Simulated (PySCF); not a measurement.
## Peak assignment

Geometry (Å), atoms numbered from 1 in this order:
```xyz
11

Au    0.0112    0.0090   -1.4405
N     0.0114    0.0120    0.6314
C     0.0016    0.0041    1.7848
C    -0.0098   -0.0050    3.2326
H    -0.5526    0.8739    3.6090
H     1.0204    0.0193    3.6160
H    -0.5061   -0.9155    3.5980
C     0.0067    0.0017   -3.4625
H    -1.0239   -0.0132   -3.8538
H     0.5322   -0.8849   -3.8542
H     0.5089    0.8987   -3.8607
```

[PySCF 2.14.0 with density-fitted response routines: geometry: PBE0-D3(BJ)/def2-SVP; shielding tensors at KT2/pcSseg-1 (def2-TZVP on Au) (GIAO); scalar relativity only through the core potential; one computed conformer; no solvent model; rapidly exchanging positions averaged]

Referencing at the same level of theory: TMS for ¹³C (183.22 ppm) and ¹H (31.18 ppm).

Question: Assign these signals to the numbered atoms. ¹³C{¹H} NMR (computed): δ 96.3, 1.7, -8.1.

Answer: 
96.3 → C3, carbon bonded to C, N
1.7 → C4, carbon bonded to C, 3 H
-8.1 → C8, carbon bonded to Au, 3 H

Question: Assign these signals to the numbered atoms. ¹H NMR (600 MHz, computed): δ 2.04 (s, 3H), 0.16 (s, 3H).

Answer: 
2.04 → H5/H6/H7, hydrogen on a carbon bonded to C
0.16 → H9/H10/H11, hydrogen on a carbon bonded to Au

Au is described by an effective core potential, so it has no shielding of its own here; spin–orbit effects on the atoms bonded to it, which can be large, are absent, and the values of these neighbours are rough. Shifts are as computed, not scaled to solution data. Of 1211 compounds with measured shifts, 218 miss one by over three times the rms of a fit or turn the order of signals round; such compounds aren't used in these exercises. No couplings were computed; multiplicities are counted from neighbouring protons, with m where these are inequivalent, close in shift, in a saturated or five-membered ring or joined by F or P, and br s for small geminal =CH2 splittings.

Time and hardware: the KT2/pcSseg-1 Au:def2-TZVP NMR shielding run behind this (11 atoms in its input) took 30 s (wall time) on one thread (processor not recorded).
